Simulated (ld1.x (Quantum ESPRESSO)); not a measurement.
**Scattering properties, PAW potential for molybdenum**

* Element: Mo (Z = 42)
* Generator: ld1.x (Quantum ESPRESSO) 7.5
* Type: PAW
* Functional: LDA (PZ)
* Relativity: scalar-relativistic
* Frozen core: [Ar] 3d10
* Valence charge: 14
* Reference configuration: 4s2 4p6 4d5 5s1 5p0
* Partial waves: 4s (bound): rcut 1.60, rcutus 2.10 bohr; 5s (bound): rcut 1.60, rcutus 2.10 bohr; 4p (bound): rcut 1.85, rcutus 2.25 bohr; 5p (bound, empty): rcut 1.85, rcutus 2.25 bohr; 4d (bound): rcut 1.60, rcutus 2.20 bohr; 4d channel at 1.05 Ry: rcut 1.60, rcutus 2.20 bohr
* Local potential: all-electron potential smoothed inside 2.25 bohr (lloc = -2)
* Core correction: Bessel-smoothed model core inside 1.60 bohr
* Augmentation charge: PSQ, inside the norm-conserving radii

The phase is arctan(r·u′/u) with u = r·R(r), unwrapped; energies in Ry, scanned from -7 to 5 Ry. A pole is an energy at which the radial function vanishes at the test radius. The pseudo phase is shifted by a multiple of π to meet the all-electron one at the reference energy, and phase errors are pseudo minus all-electron; the curves can meet again beyond the range given. Levels narrower than the energy grid can be missing from the lists of poles.

```csv
channel,radius (bohr),reference energy (Ry),"poles, all-electron","poles, pseudo",unbroken range about the reference energy with phases within 0.05 rad,phase error 1 Ry above the reference energy (rad)
s,2.44,-0.32,"-4.66, 3.65","-4.66, 3.59",the whole range,-0.001
p,2.44,-0.09,-2.66,"-2.67, 4.82",the whole range,-0.004
d,2.44,-0.29,0.43,0.43,the whole range,+0.000
```

Phases in the s channel:

```json
{"E (Ry)": "-7.00", "all-electron": "1.395", "pseudo": "1.395"}
{"E (Ry)": "-6.48", "all-electron": "1.383", "pseudo": "1.383"}
{"E (Ry)": "-5.96", "all-electron": "1.367", "pseudo": "1.367"}
{"E (Ry)": "-5.44", "all-electron": "1.337", "pseudo": "1.337"}
{"E (Ry)": "-4.92", "all-electron": "1.133", "pseudo": "1.133"}
{"E (Ry)": "-4.40", "all-electron": "-1.712", "pseudo": "-1.712"}
{"E (Ry)": "-3.88", "all-electron": "-1.770", "pseudo": "-1.770"}
{"E (Ry)": "-3.36", "all-electron": "-1.802", "pseudo": "-1.802"}
{"E (Ry)": "-2.84", "all-electron": "-1.835", "pseudo": "-1.835"}
{"E (Ry)": "-2.32", "all-electron": "-1.875", "pseudo": "-1.875"}
{"E (Ry)": "-1.80", "all-electron": "-1.932", "pseudo": "-1.932"}
{"E (Ry)": "-1.28", "all-electron": "-2.020", "pseudo": "-2.020"}
{"E (Ry)": "-0.76", "all-electron": "-2.181", "pseudo": "-2.181"}
{"E (Ry)": "-0.24", "all-electron": "-2.541", "pseudo": "-2.541"}
{"E (Ry)": "0.28", "all-electron": "-3.346", "pseudo": "-3.346"}
{"E (Ry)": "0.80", "all-electron": "-4.067", "pseudo": "-4.068"}
{"E (Ry)": "1.32", "all-electron": "-4.372", "pseudo": "-4.374"}
{"E (Ry)": "1.84", "all-electron": "-4.516", "pseudo": "-4.518"}
{"E (Ry)": "2.36", "all-electron": "-4.599", "pseudo": "-4.601"}
{"E (Ry)": "2.88", "all-electron": "-4.654", "pseudo": "-4.657"}
{"E (Ry)": "3.40", "all-electron": "-4.695", "pseudo": "-4.699"}
{"E (Ry)": "3.92", "all-electron": "-4.729", "pseudo": "-4.734"}
{"E (Ry)": "4.44", "all-electron": "-4.760", "pseudo": "-4.767"}
{"E (Ry)": "4.96", "all-electron": "-4.789", "pseudo": "-4.800"}
```

Cost: the calculation behind this took 4.1 s of wall time on one thread (processor not recorded).
